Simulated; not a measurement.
Neutral copernicium, 112 electrons, occupied as [Hg] 5f14 6p5 6d10 7s2 7p1 (a chosen configuration; the ground configuration is not known). Method: scalar-relativistic Kohn-Sham, PBE, spin-polarised, spherical densities, finite nucleus; open shells are filled with parallel spins first (spin-orbit coupling, left out, can overturn this in heavy ions); Fermi nuclear charge, rms radius 6.07 fm (estimated from 0.836 A^(1/3) + 0.57 fm); computed with a radial shooting solver on a logarithmic mesh with Libxc functionals.

Normalised radial functions P(r) = r R(r), r in bohr:

| r | 6p up |
|---|---|
| 0.001197 | 0.0081 |
| 0.001965 | 0.0171 |
| 0.003201 | 0.0347 |
| 0.005257 | 0.0687 |
| 0.008633 | 0.1266 |
| 0.01406 | 0.2009 |
| 0.02309 | 0.2384 |
| 0.03792 | 0.1068 |
| 0.06178 | -0.2152 |
| 0.1014 | -0.2514 |
| 0.1653 | 0.3319 |
| 0.2714 | 0.1146 |
| 0.4457 | -0.6232 |
| 0.726 | 0.5201 |
| 1.192 | 1.0742 |
| 1.958 | 0.3466 |
| 3.189 | 0.0279 |
| 5.237 | 0.0003 |
| 8.532 | 0.0000 |
| 14.01 | 0.0000 |

6p up: eigenvalue -67.458 eV, 4 radial nodes at r = 0.0453, 0.128, 0.287, 0.614 bohr, <r> = 1.16 bohr, 90 % of the charge inside 1.65 bohr.

Timing: the run behind this needed 0.51 s (wall time) on one thread (processor not recorded).
